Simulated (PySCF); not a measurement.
# A survey of ¹⁹F NMR shifts

Level of theory: geometry from GFN2-xTB, PBE0/pcSseg-1 with gauge-including orbitals, in PySCF 2.14.0 with density-fitted response routines (a single conformation, one averaged value for each set of equivalent atoms, no relativistic terms, gas phase).

Shieldings were converted by a linear fit to measured shifts: ¹⁹F: δ = 146.13 − 0.903σ +14.6 on sp3 carbon (rms 6.0 ppm, 223 shifts, 7.0 ppm with the 5 outliers that the fit left out vs CFCl3, solution or neat liquid). A few per cent of atoms miss by over 2 rms, more outside the fitted compound classes.

Task: Give the ¹⁹F shifts of `FC[C@@H]1C=CCC[C@@H]1F`, `C[C@@]1(F)C=C[C@@H](F)CC1`, `C[C@@]1(F)CCC=C(F)C1`.

Result: 
```tsv
compound	environment	δ (ppm)
[F:1][CH2:2][C@@H:3]1[CH:4]=[CH:5][CH2:6][CH2:7][C@@H:8]1[F:9]	F9: fluorine on an sp3 carbon	-209.1
[F:1][CH2:2][C@@H:3]1[CH:4]=[CH:5][CH2:6][CH2:7][C@@H:8]1[F:9]	F1: fluorine on an sp3 carbon	-228.9
[CH3:1][C@@:2]1([F:3])[CH:4]=[CH:5][C@@H:6]([F:7])[CH2:8][CH2:9]1	F3: fluorine on an sp3 carbon	-143.7
[CH3:1][C@@:2]1([F:3])[CH:4]=[CH:5][C@@H:6]([F:7])[CH2:8][CH2:9]1	F7: fluorine on an sp3 carbon	-180.1
[CH3:1][C@@:2]1([F:3])[CH2:4][CH2:5][CH:6]=[C:7]([F:8])[CH2:9]1	F8: vinylic fluorine	-98.2
[CH3:1][C@@:2]1([F:3])[CH2:4][CH2:5][CH:6]=[C:7]([F:8])[CH2:9]1	F3: fluorine on an sp3 carbon	-143.2
```

Task: Match the shifts -64.3, -151.3, -217.9, -227.9 ppm to `F[C@@H]1[SiH2]C=C[SiH2][C@H]1F`, `CC1=C(F)[SiH2][Si@H]1O`, `C/C(CN)=C(/[SiH3])CF`, `C=CC(=C)O/C=C\F`.

Result: -64.3: CC1=C(F)[SiH2][Si@H]1O (vinylic fluorine); -151.3: C=CC(=C)O/C=C\F (vinylic fluorine); -217.9: C/C(CN)=C(/[SiH3])CF (fluorine on an sp3 carbon); -227.9: F[C@@H]1[SiH2]C=C[SiH2][C@H]1F (fluorine on an sp3 carbon).

Run times: 7 timed runs behind this (PBE0/pcSseg-1 NMR shielding; inputs of 14 to 20 atoms) took 29 to 84 s of wall time each (median 55 s), on one thread of various Arm Neoverse and Intel Xeon processors. The hosts were shared with other jobs.
